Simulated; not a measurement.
The same path of GaH3Si + H2 (7 atoms, charge 0, multiplicity 1) was run twice with different band settings. Lost on the way: Ga1–Si2, H3–H4. Made: Ga1–H4, Si2–H3.

The calculation used RKS CAM-B3LYP-D4/def2-SVP.

Relaxed end points:

```xyz
7
Properties=species:S:1:pos:R:3
Ga -0.900 -0.234 1.763
Si 0.871 0.597 0.057
H -1.653 -1.241 -0.698
H -2.199 -1.521 -0.238
H 2.201 -0.052 0.304
H 1.101 2.071 0.209
H 0.578 0.381 -1.397
```

```xyz
7
Properties=species:S:1:pos:R:3
Ga -1.618 -0.883 1.794
Si 0.847 0.486 -0.471
H -0.417 -0.313 -0.413
H -2.570 -1.515 0.572
H 1.910 -0.228 0.283
H 0.605 1.822 0.132
H 1.242 0.633 -1.897
```

Common settings: spring 5.0 eV/Å²; optimiser quadratic models (default); start path through a guess of the saddle point; force threshold 0.05 eV/Å; iteration limit 60; end points relaxed.

| run | movable images | climbing image |
| --- | --- | --- |
| 1 | 5 | yes |
| 2 | 4 | no |

(1) What does each run give, and how far can it be trusted?

Answers

(1) Run 1: converged after 11 iterations, highest image 0.652 eV above the first end. A vibrational analysis at the climbing image gives one clearly imaginary mode, 1267i cm⁻¹: a first-order saddle point.
Run 2: converged after 10 iterations, highest image 0.402 eV above the first end. No image climbed, so the highest image needn't sit at the top of the path. A band with more images between the same ends climbed to 0.65 eV, so this one has probably stepped over the top.
The orbitals stay closed-shell, which can raise the energy where a bond breaks towards radicals; this wasn't checked here.

Wall-clock times: CAM-B3LYP-D4/def2-SVP relaxation (2 runs, 7 atoms), 11 to 13 s each; CAM-B3LYP-D4/def2-SVP vibrational analysis, 48 s; CAM-B3LYP-D4/def2-SVP path search (2 runs, 7 atoms), 72 to 95 s each. They ran on 2 threads of Arm Neoverse V1. Launch command: `dft run input.yaml --threads 2 --pin off --max-ram 3072MiB --backend cpu --events-out ev --progress --plain --runs-dir out`. Each time covers all that its run computed. The hosts were shared, so the times are rough. The program was a development build.
